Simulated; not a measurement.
Program: an electronic-structure code.

Input file:

```yaml
crystal:
  periodic: [false, false, false]
  atoms:
    - { symbol: C, position_ang: [-0.749581, -0.515194, 2.304954] }
    - { symbol: C, position_ang: [-0.068511, -0.210209, 1.329003] }
    - { symbol: C, position_ang: [0.575548, 0.124061, 0.088947] }
    - { symbol: O, position_ang: [1.772927, 0.430566, -0.027817] }
    - { symbol: Ga, position_ang: [-0.044649, 0.252223, -1.811323] }
    - { symbol: H, position_ang: [-1.329302, -0.781265, 3.179488] }
    - { symbol: H, position_ang: [-0.408371, 1.692959, -2.334051] }
    - { symbol: H, position_ang: [0.251928, -0.99315, -2.729202] }
magnetization:
  spin_polarized: true
  initial_magnetization: 1
basis:
  gaussian: { orbitals: def2-SVP }
hamiltonian:
  xc: pbe
  dispersion: d4
neb:
  order_check: false
  images: 7
  f_tol: 0.05
  max_iterations: 8
  initial_path: idpp
  optimiser: fire
  climbing: immediate
  final_atoms:
    - { symbol: C, position_ang: [-0.74988063, -0.51316184, 2.30725691] }
    - { symbol: C, position_ang: [-0.07006983, -0.21278562, 1.32919154] }
    - { symbol: C, position_ang: [0.57213168, 0.11869488, 0.08756339] }
    - { symbol: O, position_ang: [1.77192648, 0.4156958, -0.03287509] }
    - { symbol: Ga, position_ang: [-0.04399056, 0.25588496, -1.81175108] }
    - { symbol: H, position_ang: [-1.32793171, -0.77487161, 3.18422467] }
    - { symbol: H, position_ang: [0.23965798, -0.99058457, -2.73156197] }
    - { symbol: H, position_ang: [-0.39185442, 1.70111901, -2.33204936] }
```

Run as:

```bash
$ dft run input.yaml --threads 2 --pin off --max-ram 3072MiB --backend cpu --events-out ev --progress --plain --runs-dir out
```

**Question.** What does the program answer?

**Answer.** The input was rejected before any iteration.

```
Error: a molecule whose nuclei and cores have a total charge of 60 cannot have a net charge of 0 together with 1 unpaired electrons
```

Run time: the PBE-D4/def2-SVP path search behind this (8 atoms in its input) lasted 0.03 s of wall time on 2 threads of Arm Neoverse V1. The host was shared with other jobs. The program was a development build.
